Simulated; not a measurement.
Reactions of `OC[Te][GeH3]`.

Calculated with an electronic-structure code (gas phase, PBE0-D4/def2-TZVP geometries, no zero-point term in ΔE). CCSD(T)/CBS adds triple-zeta CCSD(T) − MP2 to the extrapolated MP2 energy (def2 sets, frozen cores). This one scheme is used for every species, atoms too. Open shells (•) are unrestricted, without spin–orbit coupling. Spin–orbit coupling would lower the free atoms: a little for C, O; clearly for Ge; strongly for Te. def2 core potentials past Kr. Bonds to Ge, Te are less sure, by a few kJ/mol each and by 10 to 20 or more in all where they break to atoms, as the def2 sets lack core-valence functions. Scalar relativity is left out up to krypton. Each species was taken in one conformer, which may not be the lowest.

```json
{"reaction": "`OC[Te][GeH3]` + CH₄ → `C[Te][GeH3]` + CH₃OH", "MP2/CBS(def2) (kcal/mol)": "3.1", "CCSD(T)/CBS(def2) (kcal/mol)": "2.7"}
{"reaction": "`OC[Te][GeH3]` + `CNBF` → `C[N]([GeH3])BF` + `OC[TeH]`", "MP2/CBS(def2) (kcal/mol)": "16.2", "CCSD(T)/CBS(def2) (kcal/mol)": "15.0"}
{"reaction": "`OC[Te][GeH3]` + `C[SiH2]O` → `C[SiH2]OCO` + `[GeH3][TeH]`", "MP2/CBS(def2) (kcal/mol)": "6.0", "CCSD(T)/CBS(def2) (kcal/mol)": "3.7"}
{"reaction": "`OC[Te][GeH3]` + `O[SiH2]F` → `OCO[SiH2]F` + `[GeH3][TeH]`", "MP2/CBS(def2) (kcal/mol)": "7.5", "CCSD(T)/CBS(def2) (kcal/mol)": "5.1"}
{"reaction": "`OC[Te][GeH3]` + `CO[SiH](O)F` → `CO[SiH](F)[O][GeH3]` + `OC[TeH]`", "MP2/CBS(def2) (kcal/mol)": "7.9", "CCSD(T)/CBS(def2) (kcal/mol)": "6.2"}
{"reaction": "`OC[Te][GeH3]` + `COB[SiH3]` → `C[Te][GeH3]` + `OCOB[SiH3]`", "MP2/CBS(def2) (kcal/mol)": "-8.9", "CCSD(T)/CBS(def2) (kcal/mol)": "-8.9"}
{"reaction": "`OC[Te][GeH3]` → C• + Ge• + 6 H• + O• + Te•", "MP2/CBS(def2) (kcal/mol)": "743.7", "CCSD(T)/CBS(def2) (kcal/mol)": "738.8"}
{"reaction": "`OC[Te][GeH3]` + `NB(O)F` → `OB(F)[NH][GeH3]` + `OC[TeH]`", "MP2/CBS(def2) (kcal/mol)": "13.7", "CCSD(T)/CBS(def2) (kcal/mol)": "12.1"}
{"reaction": "`OC[Te][GeH3]` → `OC[TeH]` + `[GeH2]`", "MP2/CBS(def2) (kcal/mol)": "61.6", "CCSD(T)/CBS(def2) (kcal/mol)": "56.1"}
{"reaction": "`OC[Te][GeH3]` + silanol → `[SiH3][O][GeH3]` + `OC[TeH]`", "MP2/CBS(def2) (kcal/mol)": "8.8", "CCSD(T)/CBS(def2) (kcal/mol)": "7.2"}
```

Largest T1 diagnostic: 0.014, for `COB[SiH3]`.

Wall times of runs on species here (3 to 13 atoms): PBE0-D4/def2-TZVP relaxation (21 runs), 0.85 to 74 s each on 2 to 4 threads, plus one NVIDIA H100 GPU for one of the runs; PBE0-D4/def2-TZVP vibrational analysis (17 runs), 1.7 s to 2.8 min each on 2 to 4 threads, plus one NVIDIA H100 GPU for one of the runs. They ran on various AMD EPYC, Arm Neoverse and Intel Xeon processors (where recorded). Some hosts and some GPUs were shared, and the program was a development build.
